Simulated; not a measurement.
**Molecular dynamics of ClF₂H₂NSi**

Input file:

```yaml
crystal:
  periodic: [false, false, false]
  atoms:
    - { symbol: Si, position_ang: [0.002067, -0.00272, 0.077722] }
    - { symbol: "N", position_ang: [0.025054, -0.00321, 1.783332] }
    - { symbol: H, position_ang: [-0.820472, -0.04822, 2.350379] }
    - { symbol: H, position_ang: [0.902788, 0.045027, 2.298653] }
    - { symbol: Cl, position_ang: [2.019253, 0.082996, -0.581715] }
    - { symbol: F, position_ang: [-0.862219, 1.263654, -0.590454] }
    - { symbol: F, position_ang: [-0.755672, -1.337527, -0.586218] }
basis:
  gaussian: { orbitals: "6-31G" }
hamiltonian:
  xc: lda
md:
  timestep: 2.0
  n_steps: 40
  ensemble: nvt_langevin
  temperature: 1000.0
  initial_velocities: maxwell_boltzmann
  seed: 928225
  friction: 0.005
```

Command:

```bash
$ dft run input.yaml --threads 1 --pin off --max-ram 2048MiB --backend cpu --events-out ev --progress --plain --runs-dir out
```

It starts from a relaxed structure.

Output, in part (step lines, the closing report, with atoms numbered from 0):

```
md step     0: t =     0.00 fs  T =   857.1 K  F+E_penalty+E_count = -27238.28851158 eV  E_kin = 0.775560 eV  (24 SCF iters)
md step     1: t =     2.00 fs  T =   695.3 K  F+E_penalty+E_count = -27238.11111185 eV  E_kin = 0.629096 eV  (24 SCF iters)
md step     2: t =     4.00 fs  T =   539.6 K  F+E_penalty+E_count = -27237.98949356 eV  E_kin = 0.488224 eV  (25 SCF iters)
md step     3: t =     6.00 fs  T =   420.9 K  F+E_penalty+E_count = -27237.85898460 eV  E_kin = 0.380817 eV  (25 SCF iters)
md step     4: t =     8.00 fs  T =   555.7 K  F+E_penalty+E_count = -27237.86995664 eV  E_kin = 0.502771 eV  (23 SCF iters)
md step     5: t =    10.00 fs  T =   570.2 K  F+E_penalty+E_count = -27237.93578645 eV  E_kin = 0.515935 eV  (25 SCF iters)
md step     6: t =    12.00 fs  T =   576.4 K  F+E_penalty+E_count = -27237.89206453 eV  E_kin = 0.521561 eV  (25 SCF iters)
md step     7: t =    14.00 fs  T =   605.6 K  F+E_penalty+E_count = -27237.88898243 eV  E_kin = 0.547935 eV  (24 SCF iters)
md step     8: t =    16.00 fs  T =   508.0 K  F+E_penalty+E_count = -27237.75730636 eV  E_kin = 0.459670 eV  (27 SCF iters)
md step     9: t =    18.00 fs  T =   580.0 K  F+E_penalty+E_count = -27237.82365133 eV  E_kin = 0.524774 eV  (24 SCF iters)
md step    10: t =    20.00 fs  T =   699.0 K  F+E_penalty+E_count = -27237.90308455 eV  E_kin = 0.632510 eV  (25 SCF iters)
md step    11: t =    22.00 fs  T =   676.0 K  F+E_penalty+E_count = -27237.93645856 eV  E_kin = 0.611703 eV  (24 SCF iters)
md step    12: t =    24.00 fs  T =   622.1 K  F+E_penalty+E_count = -27237.85549378 eV  E_kin = 0.562886 eV  (27 SCF iters)
md step    13: t =    26.00 fs  T =   439.7 K  F+E_penalty+E_count = -27237.63795533 eV  E_kin = 0.397813 eV  (25 SCF iters)
md step    14: t =    28.00 fs  T =   504.6 K  F+E_penalty+E_count = -27237.68238003 eV  E_kin = 0.456554 eV  (25 SCF iters)
md step    15: t =    30.00 fs  T =   632.4 K  F+E_penalty+E_count = -27237.73467922 eV  E_kin = 0.572214 eV  (24 SCF iters)
md step    16: t =    32.00 fs  T =   790.7 K  F+E_penalty+E_count = -27237.90069659 eV  E_kin = 0.715408 eV  (25 SCF iters)
md step    17: t =    34.00 fs  T =   738.9 K  F+E_penalty+E_count = -27237.89249691 eV  E_kin = 0.668597 eV  (29 SCF iters)
md step    18: t =    36.00 fs  T =   461.2 K  F+E_penalty+E_count = -27237.65927762 eV  E_kin = 0.417299 eV  (24 SCF iters)
md step    19: t =    38.00 fs  T =   467.7 K  F+E_penalty+E_count = -27237.59043915 eV  E_kin = 0.423201 eV  (25 SCF iters)
md step    20: t =    40.00 fs  T =   638.1 K  F+E_penalty+E_count = -27237.70115518 eV  E_kin = 0.577385 eV  (24 SCF iters)
md step    21: t =    42.00 fs  T =   730.5 K  F+E_penalty+E_count = -27237.86095890 eV  E_kin = 0.660998 eV  (25 SCF iters)
md step    22: t =    44.00 fs  T =   777.5 K  F+E_penalty+E_count = -27237.78758762 eV  E_kin = 0.703508 eV  (24 SCF iters)
md step    23: t =    46.00 fs  T =   571.6 K  F+E_penalty+E_count = -27237.65474891 eV  E_kin = 0.517231 eV  (23 SCF iters)
md step    24: t =    48.00 fs  T =   490.5 K  F+E_penalty+E_count = -27237.55325750 eV  E_kin = 0.443820 eV  (24 SCF iters)
md step    25: t =    50.00 fs  T =   698.8 K  F+E_penalty+E_count = -27237.78186089 eV  E_kin = 0.632283 eV  (25 SCF iters)
md step    26: t =    52.00 fs  T =   792.5 K  F+E_penalty+E_count = -27237.83057775 eV  E_kin = 0.717084 eV  (23 SCF iters)
md step    27: t =    54.00 fs  T =   829.9 K  F+E_penalty+E_count = -27237.94882307 eV  E_kin = 0.750881 eV  (24 SCF iters)
md step    28: t =    56.00 fs  T =   554.8 K  F+E_penalty+E_count = -27237.72490253 eV  E_kin = 0.501965 eV  (24 SCF iters)
md step    29: t =    58.00 fs  T =   448.4 K  F+E_penalty+E_count = -27237.70108474 eV  E_kin = 0.405695 eV  (23 SCF iters)
md step    30: t =    60.00 fs  T =   439.4 K  F+E_penalty+E_count = -27237.72527854 eV  E_kin = 0.397596 eV  (25 SCF iters)
md step    31: t =    62.00 fs  T =   555.1 K  F+E_penalty+E_count = -27237.87781620 eV  E_kin = 0.502266 eV  (24 SCF iters)
md step    32: t =    64.00 fs  T =   595.5 K  F+E_penalty+E_count = -27237.89008160 eV  E_kin = 0.538786 eV  (25 SCF iters)
md step    33: t =    66.00 fs  T =   535.3 K  F+E_penalty+E_count = -27237.78201494 eV  E_kin = 0.484395 eV  (24 SCF iters)
md step    34: t =    68.00 fs  T =   543.0 K  F+E_penalty+E_count = -27237.80289108 eV  E_kin = 0.491361 eV  (28 SCF iters)
md step    35: t =    70.00 fs  T =   541.3 K  F+E_penalty+E_count = -27237.73876303 eV  E_kin = 0.489780 eV  (28 SCF iters)
md step    36: t =    72.00 fs  T =   709.2 K  F+E_penalty+E_count = -27237.98029172 eV  E_kin = 0.641677 eV  (24 SCF iters)
md step    37: t =    74.00 fs  T =   651.8 K  F+E_penalty+E_count = -27237.88904273 eV  E_kin = 0.589764 eV  (25 SCF iters)
md step    38: t =    76.00 fs  T =   725.6 K  F+E_penalty+E_count = -27237.92229508 eV  E_kin = 0.656561 eV  (25 SCF iters)
md step    39: t =    78.00 fs  T =   520.3 K  F+E_penalty+E_count = -27237.62215124 eV  E_kin = 0.470779 eV  (28 SCF iters)
md step    40: t =    80.00 fs  T =   569.7 K  F+E_penalty+E_count = -27237.64708332 eV  E_kin = 0.515482 eV  (25 SCF iters)
Total energy: -27237.64711531 eV, -1000.9650691473 hartree
Atom 0 at    -0.026921    -0.060521     0.278733 Å, force     0.792569     0.745027    -0.798091 eV/Å
Atom 1 at     0.034984     0.439965     1.907765 Å, force     1.977196    -1.492518     1.660653 eV/Å
Atom 2 at    -0.633354     0.685607     2.610495 Å, force    -2.053115     0.763181    -0.546289 eV/Å
Atom 3 at     0.788232     0.191196     2.578938 Å, force     0.660086    -0.210710    -1.264630 eV/Å
Atom 4 at     1.951198    -0.268187    -0.695923 Å, force    -0.861375     0.282326     0.856876 eV/Å
Atom 5 at    -0.960003     1.156068    -0.359867 Å, force    -0.256564     0.244270    -0.446440 eV/Å
Atom 6 at    -0.734858    -1.404197    -0.411821 Å, force    -0.258797    -0.331577     0.537922 eV/Å
Dipole moment:    -0.006320     0.000423     1.028195 e Å
```

All steps were run. The mean temperature of the second half is 38 % below the set value. A step of 2 fs is long for free X–H stretches (periods near 10 fs) and can bias their spread and the temperature. A run of 0.08 ps of so small a system gives no equilibrium averages. Limits of this set-up: no polarisation functions.

The same pairs are bonded in the first frame and the last. Pairs count as bonded within 1.25 times the sum of covalent radii (0.12 Å more for H–H).

Last frame:

```xyz
7
Properties=species:S:1:pos:R:3
Si -0.027 -0.060 0.279
N 0.035 0.440 1.908
H -0.633 0.686 2.611
H 0.788 0.191 2.579
Cl 1.951 -0.268 -0.696
F -0.960 1.156 -0.360
F -0.735 -1.404 -0.412
```

The run took 39 s on 1 thread of Intel(R) Xeon(R) 6975P-C (Granite Rapids), with other jobs on the host, peak memory 0.11 GiB.
